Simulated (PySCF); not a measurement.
PySCF input (TPSSh/def2-TZVPD):

```python
from pyscf import gto, scf, dft

mol = gto.M(
    atom='''
    Sr   -0.33406487   -0.84412677   -0.58536016
    Cl    1.34919293    1.19623489   -0.26723016
    Cl   -0.60245968    0.69063672    1.57568229
    ''',
    basis='def2-tzvpd',
    ecp='def2-tzvp',
    charge=1,
    spin=1,
    verbose=4,
)

mf = dft.UKS(mol, xc='tpssh').density_fit(auxbasis='def2-universal-jkfit')
mf.grids.level = 3
mf.conv_tol = 1e-9
mf.max_cycle = 100
mf.max_memory = 1500
mf.kernel()
if not mf.converged:
    mf = mf.newton()
    mf.kernel(mf.make_rdm1())
for _ in range(2):
    mo, _, stable, _ = mf.stability(return_status=True)
    if stable:
        break
    mf.kernel(mf.make_rdm1(mo, mf.mo_occ))
mf.analyze()
```

End of the output:

```
Extra cycle  E= -951.014546044864  delta_E= 2.05e-12  |g|= 5.67e-06  |ddm|= 6.91e-06
converged SCF energy = -951.014546044864  <S^2> = 0.75468087  2S+1 = 2.0046754
uhf_internal: lowest eigs of H = [0.09215107 0.14311538 0.14884555]
<class 'pyscf.df.df_jk.DFUKS'> wavefunction is stable in the internal stability analysis
**** SCF Summaries ****
Total Energy =                        -951.014546044864005
Nuclear Repulsion Energy =             123.523166426055084
One-electron Energy =                -1561.089881168735246
Two-electron Energy =                  486.552168697816057
Two-electron Coulomb Energy =          547.281281525195027
DFT Exchange-Correlation Energy =      -60.729112827378955
HOMO-LUMO gap [eV] =                     2.204718864868280
**** MO energy ****
                             alpha | beta                alpha | beta
MO #1   energy= -101.534206596418  | -101.530064634557  occ= 1 | 1
MO #2   energy= -101.53418997851   | -101.530049753861  occ= 1 | 1
MO #3   energy= -9.53409839087283  | -9.53070456130631  occ= 1 | 1
MO #4   energy= -9.53407513565335  | -9.53068374641311  occ= 1 | 1
MO #5   energy= -7.28446613672759  | -7.27282041424126  occ= 1 | 1
MO #6   energy= -7.28444311496634  | -7.27279968838106  occ= 1 | 1
MO #7   energy= -7.27385308160074  | -7.27163634623319  occ= 1 | 1
MO #8   energy= -7.27381935086874  | -7.27160641848434  occ= 1 | 1
MO #9   energy= -7.27259136083717  | -7.27043576284567  occ= 1 | 1
MO #10  energy= -7.27258106537397  | -7.27042645331255  occ= 1 | 1
MO #11  energy= -1.7926298133096   | -1.79282432042196  occ= 1 | 1
MO #12  energy= -1.09632506427279  | -1.09557068891948  occ= 1 | 1
MO #13  energy= -1.09429148350809  | -1.09448808057567  occ= 1 | 1
MO #14  energy= -1.09253748719851  | -1.09257955730942  occ= 1 | 1
MO #15  energy= -0.950026333809768 | -0.925118795714178 occ= 1 | 1
MO #16  energy= -0.925260316518035 | -0.899134587195734 occ= 1 | 1
MO #17  energy= -0.541809592382035 | -0.498172836125059 occ= 1 | 1
MO #18  energy= -0.493272825187609 | -0.478057336003012 occ= 1 | 1
MO #19  energy= -0.482050169363175 | -0.474722010688228 occ= 1 | 1
MO #20  energy= -0.478110451816081 | -0.470967748499247 occ= 1 | 1
MO #21  energy= -0.453757798038545 | -0.446284887567759 occ= 1 | 1
MO #22  energy= -0.439822543149993 | -0.358800618605325 occ= 1 | 0
MO #23  energy= -0.251175762196561 | -0.250839075005079 occ= 0 | 0
MO #24  energy= -0.204600712302205 | -0.204609122846509 occ= 0 | 0
MO #25  energy= -0.203353926672858 | -0.202915776086098 occ= 0 | 0
MO #26  energy= -0.202947426832821 | -0.202869867118384 occ= 0 | 0
MO #27  energy= -0.202632227924567 | -0.201371981303454 occ= 0 | 0
MO #28  energy= -0.190967051274077 | -0.18968353996452  occ= 0 | 0
MO #29  energy= -0.15109556436297  | -0.150884093155196 occ= 0 | 0
MO #30  energy= -0.116647530111391 | -0.113573100535905 occ= 0 | 0
MO #31  energy= -0.0969858886380315 | -0.0948109149011886 occ= 0 | 0
MO #32  energy= -0.0724544869607813 | -0.0713424722018947 occ= 0 | 0
MO #33  energy= -0.0519933673746533 | -0.0491192120047575 occ= 0 | 0
MO #34  energy= -0.0479598072450097 | -0.0472783281713506 occ= 0 | 0
MO #35  energy= -0.0476146284543734 | -0.0457451907449576 occ= 0 | 0
MO #36  energy= -0.0467587636586222 | -0.0444705086268998 occ= 0 | 0
MO #37  energy= -0.039711443517405 | -0.0393240380646856 occ= 0 | 0
MO #38  energy= -0.0279874673362649 | -0.0278379677883195 occ= 0 | 0
MO #39  energy= -0.0212090440314769 | -0.0194782849656954 occ= 0 | 0
MO #40  energy= -0.0170685362737136 | -0.0165164589480918 occ= 0 | 0
MO #41  energy= -0.0107431295755577 | -0.00888990866861344 occ= 0 | 0
MO #42  energy= -0.00777776311519646 | -0.0044804750246201 occ= 0 | 0
MO #43  energy= -0.00224532191115009 | -0.00133850193963431 occ= 0 | 0
MO #44  energy= -0.00108363489491814 | -0.000268507834154774 occ= 0 | 0
MO #45  energy= 0.0122898626990187 | 0.016059695806623  occ= 0 | 0
MO #46  energy= 0.018240289923417  | 0.026642352544138  occ= 0 | 0
MO #47  energy= 0.0240713957481428 | 0.0298559500252005 occ= 0 | 0
MO #48  energy= 0.0536729593905752 | 0.0599042797341767 occ= 0 | 0
MO #49  energy= 0.0816072207862613 | 0.0843740196882689 occ= 0 | 0
MO #50  energy= 0.0943489475585301 | 0.096775471671962  occ= 0 | 0
MO #51  energy= 0.0948724193773575 | 0.097459071938524  occ= 0 | 0
MO #52  energy= 0.109886624747474  | 0.12344006950159   occ= 0 | 0
MO #53  energy= 0.121728679208445  | 0.123621474462918  occ= 0 | 0
MO #54  energy= 0.128983873638135  | 0.136738428753619  occ= 0 | 0
MO #55  energy= 0.144902162947064  | 0.149737794957512  occ= 0 | 0
MO #56  energy= 0.145899879574091  | 0.155782276190572  occ= 0 | 0
MO #57  energy= 0.152806894375635  | 0.164045518725466  occ= 0 | 0
MO #58  energy= 0.182681998702531  | 0.194071997832291  occ= 0 | 0
MO #59  energy= 0.327423097475295  | 0.329990912760002  occ= 0 | 0
MO #60  energy= 0.329908328251268  | 0.343617922070346  occ= 0 | 0
MO #61  energy= 0.354559990676377  | 0.356244743243341  occ= 0 | 0
MO #62  energy= 0.374772245495597  | 0.379854644732316  occ= 0 | 0
MO #63  energy= 0.403454060308276  | 0.40574049968193   occ= 0 | 0
MO #64  energy= 0.40871927893439   | 0.411003784205962  occ= 0 | 0
MO #65  energy= 0.410102887014025  | 0.411371223958117  occ= 0 | 0
MO #66  energy= 0.413108445978081  | 0.417521727920725  occ= 0 | 0
MO #67  energy= 0.433744222216885  | 0.446414033364472  occ= 0 | 0
MO #68  energy= 0.441703759713868  | 0.451775320957455  occ= 0 | 0
MO #69  energy= 0.453615936201562  | 0.461005896307307  occ= 0 | 0
MO #70  energy= 0.454213621308224  | 0.467455541069126  occ= 0 | 0
MO #71  energy= 0.457699477291848  | 0.473770201522131  occ= 0 | 0
MO #72  energy= 0.459591843772026  | 0.475005088203371  occ= 0 | 0
MO #73  energy= 0.467777671379664  | 0.478365894145266  occ= 0 | 0
MO #74  energy= 0.470770469823031  | 0.486738244995151  occ= 0 | 0
MO #75  energy= 0.473902224745647  | 0.488599900751688  occ= 0 | 0
MO #76  energy= 0.487348326395831  | 0.492021344424042  occ= 0 | 0
MO #77  energy= 0.531275646624455  | 0.540304817064169  occ= 0 | 0
MO #78  energy= 0.547516160647143  | 0.558303102996608  occ= 0 | 0
MO #79  energy= 0.653288110987198  | 0.656640207066569  occ= 0 | 0
MO #80  energy= 0.656664258225038  | 0.668659509090638  occ= 0 | 0
MO #81  energy= 0.689654757669671  | 0.690668102791354  occ= 0 | 0
MO #82  energy= 0.726411257089338  | 0.730473976497486  occ= 0 | 0
MO #83  energy= 0.765723746344078  | 0.773516558276041  occ= 0 | 0
MO #84  energy= 0.945043083421633  | 0.952824803809381  occ= 0 | 0
MO #85  energy= 0.951604772142526  | 0.960654784714845  occ= 0 | 0
MO #86  energy= 1.60869178744455   | 1.62670805781219   occ= 0 | 0
MO #87  energy= 1.67516914284443   | 1.6925451165459    occ= 0 | 0
MO #88  energy= 1.72332944399771   | 1.73859822561885   occ= 0 | 0
MO #89  energy= 1.76790599730443   | 1.77442538453661   occ= 0 | 0
MO #90  energy= 1.77442391065189   | 1.78325780190156   occ= 0 | 0
MO #91  energy= 1.77721783474193   | 1.78338195384046   occ= 0 | 0
MO #92  energy= 1.81449987526703   | 1.83212563448354   occ= 0 | 0
MO #93  energy= 1.8187327719292    | 1.83474163880289   occ= 0 | 0
MO #94  energy= 1.82459862111451   | 1.83695738525428   occ= 0 | 0
MO #95  energy= 1.82647491576402   | 1.84918134952156   occ= 0 | 0
MO #96  energy= 1.89469843213052   | 1.92200416984688   occ= 0 | 0
MO #97  energy= 1.89579329182411   | 1.92283072160006   occ= 0 | 0
MO #98  energy= 1.91567109919813   | 1.93603236548026   occ= 0 | 0
MO #99  energy= 1.92458173725594   | 1.94233875241992   occ= 0 | 0
MO #100 energy= 1.9261427500936    | 1.94355485120961   occ= 0 | 0
MO #101 energy= 1.93356871468289   | 1.94552887614733   occ= 0 | 0
MO #102 energy= 1.93571757828309   | 1.95108306440703   occ= 0 | 0
MO #103 energy= 1.94085967095712   | 1.96067736100398   occ= 0 | 0
MO #104 energy= 1.9525237502644    | 1.96139248169514   occ= 0 | 0
[...]
```
